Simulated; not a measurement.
Values are calculated unless marked as measured or tabulated.
Species: Bk V. Configuration: [Rn] 5f7. Level of theory: Dirac Kohn-Sham, exchange-only PBE, spin-unpolarised, spherical densities, point nucleus; open shells are shared between the two j in proportion to 2j + 1 (a radial shooting solver on a logarithmic mesh with Libxc functionals).

Spin-orbit splittings of the eigenvalues, e(l+1/2) - e(l-1/2), with zeta = 2 splitting/(2l+1) and mean radii in bohr:

\begin{tabular}{lrrrrr}
shell & occ. & splitting (eV) & zeta (eV) & <r> j=l-1/2 & <r> j=l+1/2 \\ \hline
2p & 6 & 5003 & 3335 & 0.04175 & 0.05270 \\
3p & 6 & 1169 & 779.2 & 0.1270 & 0.1467 \\
3d & 10 & 229.3 & 91.73 & 0.1261 & 0.1317 \\
4p & 6 & 312.9 & 208.6 & 0.2909 & 0.3288 \\
4d & 10 & 56.34 & 22.54 & 0.3234 & 0.3344 \\
4f & 14 & 15.33 & 4.380 & 0.3189 & 0.3243 \\
5p & 6 & 78.96 & 52.64 & 0.6212 & 0.7008 \\
5d & 10 & 11.82 & 4.727 & 0.7706 & 0.7977 \\
5f & 7 & 1.682 & 0.4805 & 1.105 & 1.132 \\
6p & 6 & 13.88 & 9.256 & 1.429 & 1.645 \\
\end{tabular}

The calculation behind this took 0.2 s (wall time) on one thread (processor not recorded).
